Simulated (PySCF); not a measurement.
C₃H₆FNO₂.
Atom-mapped SMILES: `[CH3:1][O:2][C@@H:3]([F:4])[C:5]([NH2:6])=[O:7]` (hydrogens: H8, H9, H10 on C1; H11 on C3; H12, H13 on N6)

Method: PBE0-D3(BJ)/def2-SVP geometry optimisation, gas phase (PySCF); density fitting, grid level 1; the optimiser is geomeTRIC in internal coordinates, started from a GFN2-xTB structure with every atom displaced at random (about 0.01 Å).

Step 0: E = -11488.9486 eV
```
atom  x, y, z in Å  |  force x, y, z in eV/Å
C1     -2.0672   -0.2523    0.0129   -0.508   1.819  -0.398
O2     -0.7492   -0.1218   -0.4327    0.302  -0.012   0.134
C3      0.1110    0.3257    0.5141    1.346  -0.139   0.165
F4      0.3702   -0.6701    1.4637   -0.339   0.131  -0.295
C5      1.4796    0.6349   -0.1674   -0.727   1.169   0.601
N6      2.0193   -0.4362   -0.7358    0.197  -1.011  -0.419
O7      1.9761    1.7441   -0.1530   -0.249  -0.221   0.086
H8     -2.1578   -0.9442    0.8195   -0.058  -0.915   0.908
H9     -2.4655    0.7503    0.3625    0.252  -0.745  -0.260
H10    -2.6598   -0.5735   -0.8389   -0.268  -0.185  -0.236
H11    -0.2393    1.1993    1.0944   -0.078   0.070  -0.242
H12     2.9042   -0.3551   -1.2194   -0.040  -0.010   0.016
H13     1.5128   -1.3138   -0.7304    0.170   0.048  -0.061
```

Step 1: E = -11489.0273 eV
```
atom  x, y, z in Å  |  force x, y, z in eV/Å
C1     -2.0907   -0.1925    0.0064    0.105  -0.200   0.151
O2     -0.7383   -0.1500   -0.3892    0.019  -0.026   0.050
C3      0.1552    0.2599    0.5635   -0.446   0.167  -0.162
F4      0.3641   -0.7490    1.4777    0.108  -0.014  -0.036
C5      1.4405    0.6235   -0.1761    0.132  -0.337  -0.004
N6      2.0561   -0.4409   -0.7378    0.018   0.323   0.101
O7      1.8151    1.7695   -0.2610    0.033   0.163   0.015
H8     -2.2546   -0.9305    0.8179    0.035   0.136  -0.161
H9     -2.4313    0.7982    0.3500   -0.051   0.059   0.008
H10    -2.6729   -0.4911   -0.8764    0.005   0.026   0.062
H11    -0.1994    1.1505    1.1174    0.053  -0.059   0.018
H12     2.8933   -0.2886   -1.2785    0.117   0.013  -0.070
H13     1.6975   -1.3718   -0.6243   -0.129  -0.251   0.029
```

**Question.** Estimate the geometry and energy of step 2. (The exact step hangs on the optimiser's Hessian estimate; all steps are aligned on step 1, rigid shifts and turns removed.)

**Answer.** E = -11489.0388 eV, largest force 0.222 eV/Å
```
atom  x, y, z in Å  |  force x, y, z in eV/Å
C1     -2.0967   -0.1942    0.0178   -0.002  -0.050   0.039
O2     -0.7582   -0.1384   -0.4155    0.033   0.075   0.040
C3      0.1378    0.2705    0.5313   -0.098  -0.016  -0.199
F4      0.3532   -0.7459    1.4357    0.052  -0.086   0.093
C5      1.4440    0.6218   -0.1842    0.079  -0.014   0.013
N6      2.0748   -0.4411   -0.7281   -0.074  -0.047   0.051
O7      1.8302    1.7671   -0.2482    0.008   0.062  -0.005
H8     -2.2289   -0.9360    0.8236    0.004   0.022  -0.019
H9     -2.4404    0.7921    0.3785    0.000  -0.002  -0.012
H10    -2.7045   -0.4909   -0.8461   -0.015   0.007   0.000
H11    -0.2101    1.1538    1.0974    0.026   0.006  -0.009
H12     2.9344   -0.2977   -1.2410   -0.015   0.026   0.015
H13     1.6988   -1.3739   -0.6315    0.001   0.017  -0.007
```

The energy changes by -0.0116 eV. The first-order estimate −F·Δx gives -0.0195 eV and the mean of the old and new forces, exact on a quadratic surface, -0.0106 eV. The step makes an angle of 79° with the force vector and moves no atom by more than 0.056 Å.

The cost below is that of the whole optimisation. On Arm Neoverse N1, one thread, no GPU, on a shared host, this took 57 s wall and 0.49 GiB of memory at its peak.
